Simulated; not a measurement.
A set of 12 reactions (group exchange), with CCSD(T)/CBS values in kJ/mol:

| reaction | ΔE |
| --- | --- |
| `C[CH](Cl)[SnH3]` + `[ZnH2]` → `C[CH](Cl)[ZnH]` + `[SnH4]` | -1.7 |
| `BBC(C)=O` + `BC(C)C` → `BCC(B)C` + `BC(C)=O` | -24.4 |
| `[NH2][Ga]([F])[O][SiH3]` + GeH₄ → `[NH2][Ga]([F])[GeH3]` + `O[SiH3]` | 20.5 |
| `N=C(F)[SiH3]` + `C=NC(=C)F` → `C=N/C(F)=C/[SiH3]` + `N=CF` | -14.1 |
| `FC[SiH]1[SiH2][Se]1` + `O[SiH2][SiH3]` → `O[SiH2][SiH2]CF` + `[SiH2]1[SiH2][Se]1` | 6.2 |
| `[CH3][AlH][OH]` + `F[SiH3]` → `[CH3][AlH][SiH2]F` + H₂O | 151.3 |
| `C[SiH](S)O[SiH3]` + `FCI` → `C[SiH](F)S` + `[SiH3]OCI` | -35.1 |
| `C=C(C)[SiH2]F` + `[AlH3]` → `C=[C](C)[AlH2]` + `F[SiH3]` | -0.8 |
| `C[O][SnH]([CH3])[NH2]` + `C=C[Te][SiH3]` → `C=C[Te][SiH2]C` + `[CH3][SnH]([NH2])[OH]` | -107.0 |
| `C[Se][Hf]([OH])([F])[F]` + `CC(=O)Br` → `C[Se]C(C)=O` + `[OH][Hf]([F])([F])[Br]` | -75.5 |
| `BC(B)(C)F` + `C/C=C(\F)OC` → `BO/C(F)=C/C` + `BC(C)(C)F` | -189.6 |
| `BC(=C)Br` + `[CH3][SnH2][Cl]` → `B[CH2][SnH2][Cl]` + `C=CBr` | -0.9 |

Program: an electronic-structure code. Geometries: PBE0-D4/def2-TZVP. ΔE: electronic, gas phase. CCSD(T)/CBS is the MP2 limit (def2-TZVPP, def2-QZVPP) plus CCSD(T) − MP2 in def2-TZVPP, frozen cores. This one scheme is used for every species. Double bonds are as drawn, so ΔE can hold a change between cis and trans. Functionals use def2-TZVPP. B3LYP here is the variant with VWN-RPA as its local correlation; programs differ in this. Elements past krypton have def2 core potentials. For Br, Ga, Ge, Hf, I, Se, Sn, Te outer-core shells are correlated without core-valence functions, which leaves a few kJ/mol of doubt a bond. Scalar relativity is left out up to krypton. Each species was taken in one conformer, which may not be the lowest. Close contacts that the SMILES don't draw, and that count in the energies: O···B 1.75 Å in `BC(C)=O`.

(1) Give the mean, mean absolute and largest difference (level minus CCSD(T)/CBS, kJ/mol) for: PBE-D4, B2PLYP, B3LYP, HF/def2-TZVPP, MP2/def2-TZVPP, SCS-MP2/def2-TZVPP, CCSD/def2-TZVPP, CCSD(T)/def2-TZVPP, HF/def2-QZVPP, MP2/def2-QZVPP, SCS-MP2/def2-QZVPP, HF/CBS(def2), MP2/CBS(def2), CCSD/CBS(def2). (Best estimate.)

The largest T1 diagnostic in the set is 0.019, for `BBC(C)=O` (customary mark 0.02).

CCSD(T)/CBS is a level of theory with its own doubt, and the functionals carry their triple-zeta basis error, so these figures describe this set and don't rank the functionals.

## Answers

(1) The calculation gave: 
| level | mean | mean absolute | largest |
| --- | --- | --- | --- |
| PBE-D4 | -0.8 | 8.0 | 27.4 |
| B2PLYP | 2.3 | 4.0 | 11.9 |
| B3LYP | 3.3 | 6.2 | 28.3 |
| HF/def2-TZVPP | 8.4 | 17.8 | 77.5 |
| MP2/def2-TZVPP | -0.7 | 5.5 | -23.8 |
| SCS-MP2/def2-TZVPP | 2.2 | 4.3 | 15.2 |
| CCSD/def2-TZVPP | 1.9 | 4.1 | 12.0 |
| CCSD(T)/def2-TZVPP | 1.1 | 2.1 | 7.5 |
| HF/def2-QZVPP | 8.5 | 18.1 | 76.9 |
| MP2/def2-QZVPP | -1.3 | 5.3 | -23.2 |
| SCS-MP2/def2-QZVPP | 1.7 | 3.5 | 13.6 |
| HF/CBS(def2) | 8.5 | 18.1 | 76.9 |
| MP2/CBS(def2) | -1.8 | 5.0 | -22.5 |
| CCSD/CBS(def2) | 0.9 | 2.5 | 13.3 |

Wall-clock times of runs on species here (3 to 15 atoms): PBE-D4/def2-TZVPP single point (47 runs), 0.25 to 5.5 s each on 2 to 4 threads, plus one NVIDIA H100 GPU for 3 of the runs; PBE0-D4/def2-TZVPP single point (47 runs), 0.2 to 7.5 s each on 2 to 4 threads, plus one NVIDIA H100 GPU for 3 of the runs; CCSD(T)/def2-QZVPP single point (6 runs), 1.4 s to 5.7 min each on 2 threads, plus one NVIDIA H100 GPU for one of the runs; PBE0-D4/def2-TZVP relaxation (47 runs), 0.8 s to 6.5 min each on 2 to 4 threads, plus one NVIDIA H100 GPU for 3 of the runs; PBE0-D4/def2-TZVP vibrational analysis (30 runs), 0.8 s to 5.3 min each on 2 to 4 threads, plus one NVIDIA H100 GPU for one of the runs; CCSD(T)/def2-TZVPP single point (45 runs), 0.3 s to 13 min each on 2 to 4 threads, plus one NVIDIA H100 GPU for 5 of the runs. They ran on various AMD EPYC, Arm Neoverse and Intel Xeon processors (where recorded). Some hosts and some GPUs were shared with other jobs. The program was a development build.
